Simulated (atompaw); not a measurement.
## Building the PAW (atompaw) potential for Ba (PBE, scalar-relativistic).

atompaw 4.2.0.5 input, output lines left out:

```
Ba 56
GGA-PBE scalarrelativistic loggrid 2001 logderivrange -3 5 201
6 6 5 0 0 0
6 1 0
5 2 0
0 0 0
c
c
c
c
c
v
c
c
c
v
v
c
c
v
2
3.00 2.80 3.00 1.60
y
2.35
n
n
y
0.3
n
custom polynom vanderbiltortho sinc
3 1 troulliermartins
3.00
3.00
2.20
2.95
3.00
3.00
```

(1) Is a potential produced?

## Answers

(1) No. atompaw 4.2.0.5 stopped with "atompaw: The overlap operator has at least one negative eigenvalue!": the overlap operator built from these waves and projectors is not positive definite.

Time and hardware: the atompaw run behind this lasted 9 s of wall time on one thread (processor not recorded).
